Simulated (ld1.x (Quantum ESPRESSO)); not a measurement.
## Building the ultrasoft potential for Ho (PBE, scalar-relativistic).

Input for ld1.x (Quantum ESPRESSO) 7.5:

```
&input
   title='Ho', zed=67., rel=1, dft='PBE', iswitch=3,
   config='[Xe] 4f10 5d1 6s1.5 6p0.5',
   nld=3, rlderiv=2.45, eminld=-6.0, emaxld=5.0, deld=0.02
 /
 &inputp
   pseudotype=3, tm=.true., lloc=-1, rcloc=0.70,
   nlcc=.true.,
   which_augfun='PSQ', rmatch_augfun_nc=.true.,
   file_pseudopw='Ho.UPF', file_wfcaegen='ae.wfc', file_wfcncgen='nc.wfc', file_beta='beta', file_chi='chi', file_wfcusgen='us.wfc'
 /
6
5S  1  0   2.00   0.00  1.70  1.80  0.0
6S  2  0   1.50   0.00  1.70  1.80  0.0
5P  2  1   6.00   0.00  2.00  2.25  0.0
6P  3  1   0.50   0.00  2.00  2.25  0.0
5D  3  2   1.00   0.00  0.80  0.85  0.0
5D  3  2   0.00   1.00  0.80  0.85  0.0
 &test
   configts(1)='5s2 5p6 5d1 6s1.5 6p0.5'
 /
```

Command:

```bash
ld1.x < Ho.in > Ho.out
```

Output (shortened: banner, matrices, multipoles, cross overlaps and the repeated all-electron block are left out):

```
[... start of the log left out ...]
      Matching radius rcloc =   0.7000

      Local pseudo, rcloc= 0.701 Estimated cut-off energy=    50.14 Ry

      Computing core charge for nlcc:

       r > 0.98 : true rho core
       r < 0.98 : rho core = a sin(br)/r    a=  23.26  b=   2.69

      Integrated core pseudo-charge :  12.28
      Wfc-us  5S rcutus= 1.814  Estimated cut-off energy=    16.28 Ry
      Wfc-us  6S rcutus= 1.814  Estimated cut-off energy=    31.49 Ry
      Wfc-us  5P rcutus= 2.271  Estimated cut-off energy=    16.45 Ry
      Wfc-us  6P rcutus= 2.271  Estimated cut-off energy=    30.12 Ry
      Wfc-us  5D rcutus= 0.857  Estimated cut-off energy=   276.36 Ry
      Wfc-us  5D rcutus= 0.857  Estimated cut-off energy=   280.07 Ry

     Q pseudized with Bessel functions
     Expected ecutrho=     694.8670 due to l1=  1   l2=  2

       Warning: n=3, l=2 expected 0 nodes, found 1
       Setting wfc to zero for this iteration
       (This warning will only be printed once per wavefunction)

       Zero norm: self consistency problem; state:  3 (l=  2, j=0.0)

     ------------------- End of pseudopotential generation -------------------

     Computing logarithmic derivative in   2.46348

 %%%%%%%%%%%%%%%%%%%%%%%%%%%%%%%%%%%%%%%%%%%%%%%%%%%%%%%%%%%%%%%%%%%%%%%%%%%%%%
     Error in routine chargeps (1):
     negative rho
 %%%%%%%%%%%%%%%%%%%%%%%%%%%%%%%%%%%%%%%%%%%%%%%%%%%%%%%%%%%%%%%%%%%%%%%%%%%%%%

     stopping ...
```

The run stopped because the pseudo-density turned negative during the self-consistent test, most likely because a state had been found with a wrong node count and its wave set to zero before.

The run took about 1 s on one core of a shared server CPU.
